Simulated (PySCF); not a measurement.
Choosing a molecule for a target property.

Species are written as SMILES; each is one conformer at its optimised geometry, gas phase, non-relativistic unless stated; the electronic structure was computed with PySCF and density fitting.

Dipoles, sizes and rotational constants follow the conformer. The torsions of the flexible species, by atom-mapped SMILES:
- `[CH:1]#[C:2][CH:3]([C:4]#[CH:5])[C@@H:6]1[CH2:7][CH2:8][O:9]1`: C2–C3–C6–C7 43°
- `[CH2:1]=[CH:2][c:3]1[cH:4][cH:5][c:6]([OH:7])[cH:8][cH:9]1`: C1–C2–C3–C4 179°, H–O7–C6–C5 180°
- `[CH:1]#[C:2][CH2:3][CH2:4][C:5]([CH3:6])=[S:7]`: C2–C3–C4–C5 -69°, C3–C4–C5–C6 94°
- `[CH2:1]=[CH:2][CH2:3][C:4](=[S:5])[CH:6]=[CH2:7]`: C1–C2–C3–C4 -124°, C2–C3–C4–S5 -101°, C3–C4–C6–C7 -1°
- `[NH2:1][CH2:2][CH:3]([SiH3:4])[SiH3:5]`: N1–C2–C3–Si4 -166°, H–N1–C2–C3 -64°, H–N1–C2–C3 177°
- `[CH:1]#[C:2][c:3]1[o:4][cH:5][cH:6][c:7]1[CH2:8][CH3:9]`: C6–C7–C8–C9 91°
- `[CH3:1][S:2][C:3]1=[CH:4][CH:5]=[CH:6][CH2:7]1`: C1–S2–C3–C4 1°

**Question.** Wanted: static isotropic polarisability below 94 au (PBE0/def2-SVPD) and HOMO–LUMO gap above 7 eV (PBE0/def2-SVPD), at GFN2-xTB geometries. Which candidate meets both?
A. `C(=C)C(=S)CC=C`
B. `c1c(C=C)ccc(O)c1`
C. `C#CCCC(C)=S`
D. `C#CC(C#C)[C@@H]1CCO1`
E. `c1sc(C)c(c1)C`

**Answer.** D. Computed values:
| species | static isotropic polarisability | HOMO–LUMO gap |
| --- | --- | --- |
| c1sc(C)c(c1)C | 87.0 au | 6.25 eV |
| C#CC(C#C)[C@@H]1CCO1 | 89.0 au | 7.81 eV |
| C#CCCC(C)=S | 90.7 au | 4.32 eV |
| C(=C)C(=S)CC=C | 98.2 au | 3.69 eV |
| c1c(C=C)ccc(O)c1 | 102.7 au | 5.25 eV |

**Question.** Wanted: electronic spatial extent ⟨r²⟩ about the centre of nuclear charge below 900 bohr² (PBE0/def2-SVPD) and lowest triplet excitation (Tamm–Dancoff) above 3.5 eV (TDA PBE0/def2-SVPD), at GFN2-xTB geometries. Which candidate meets both?
A. `Cc1c(scc1)C`
B. `CC(=S)CCC#C`
C. `c1c(ccc(O)c1)C=C`
D. `NCC([SiH3])[SiH3]`
E. `C#CC(C#C)[C@@H]1CCO1`
F. `C#Cc1occc1CC`
G. `CSC1=CC=CC1`

**Answer.** A. Computed values:
```
             species  electronic spatial extent ⟨r²⟩ about the centre of nuclear charge  lowest triplet excitation (Tamm–Dancoff)
         Cc1c(scc1)C                                                          878 bohr²                                   3.70 eV
   NCC([SiH3])[SiH3]                                                          912 bohr²                                   5.86 eV
         CSC1=CC=CC1                                                          990 bohr²                                   2.73 eV
         CC(=S)CCC#C                                                         1046 bohr²                                   2.08 eV
C#CC(C#C)[C@@H]1CCO1                                                         1167 bohr²                                   5.35 eV
        C#Cc1occc1CC                                                         1190 bohr²                                   3.22 eV
    c1c(ccc(O)c1)C=C                                                         1334 bohr²                                   3.08 eV
```

**Question.** Wanted: lowest singlet excitation between 4.5 eV and 5 eV (TDDFT PBE0/def2-SVPD) and HOMO energy above -6.3 eV (PBE0/def2-SVPD), at GFN2-xTB geometries. Which candidate meets both?
A. `C#CCCC(C)=S`
B. `CSC1=CC=CC1`
C. `[SiH3]C([SiH3])CN`
D. `C=Cc1ccc(O)cc1`
E. `C#CC([C@H]1OCC1)C#C`

**Answer.** D. Computed values:
| species | lowest singlet excitation | HOMO energy |
| --- | --- | --- |
| C#CCCC(C)=S | 2.56 eV | -6.37 eV |
| CSC1=CC=CC1 | 4.29 eV | -5.58 eV |
| C=Cc1ccc(O)cc1 | 4.63 eV | -6.16 eV |
| [SiH3]C([SiH3])CN | 6.10 eV | -7.06 eV |
| C#CC([C@H]1OCC1)C#C | 6.45 eV | -7.37 eV |

Time and hardware: 8 timed runs behind this (TDDFT PBE0/def2-SVPD; inputs of 15 to 17 atoms) took 31 to 55 s of wall time each (median 44 s), on one thread of various Arm Neoverse and Intel Xeon processors. The hosts were shared, so the times are rough.
